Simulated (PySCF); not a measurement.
Th(85+): fine-structure interval

Th(85+) [He] 2s2 2p1 [2p1/2^1, M_J = 1/2] → Th(85+) [He] 2s2 2p1 [2p3/2^1, M_J = 3/2], as a difference of total energies. All numbers are calculated (PySCF 2.14, the two-component X2C-1e Hamiltonian, in an uncontracted even-tempered set (16 s from 84 bohr⁻², ratio 2.4; 13 p from 110 bohr⁻², ratio 2.4; 5 d from 350 bohr⁻², ratio 2.6; 4 f from 520 bohr⁻², ratio 2.6)). Correlated levels: nothing frozen; the 22 highest virtual spinors dropped. "Screened" scales the spin-orbit matrix elements by Boettger's factors to mimic the two-electron term; Breit and QED terms are absent.

| method | fine-structure interval (cm⁻¹) |
| --- | --- |
| GHF (screened spin-orbit) | 29785000 |
| GMP2 (screened spin-orbit) | 29759000 |
| GHF (bare spin-orbit) | 30602000 |
